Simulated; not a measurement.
Values are calculated unless marked as measured or tabulated.
Fr III, 85 electrons, occupied as [Hg] 6p5. Code: a radial shooting solver on a logarithmic mesh with Libxc functionals. Model: scalar-relativistic Kohn-Sham, r2SCAN, spin-polarised, spherical densities, finite nucleus; open shells are filled with parallel spins first (spin-orbit coupling, left out, can overturn this in heavy ions); meta-GGA in the generalised Kohn-Sham scheme; Fermi nuclear charge, rms radius 5.6951 fm.

X-ray form factor f0, the Fourier transform of the density (f0(0) = 85):

sin(theta)/lambda (1/angstrom),f0 (electrons)
0.05,83.976
0.1,81.188
0.15,77.314
0.2,73.059
0.25,68.901
0.3,65.043
0.4,58.251
0.5,52.388
0.6,47.266
0.8,39.040
1,32.845
1.25,26.770
1.5,22.056
2,16.281

The calculation behind this took 0.26 s (wall time) on one thread (processor not recorded).
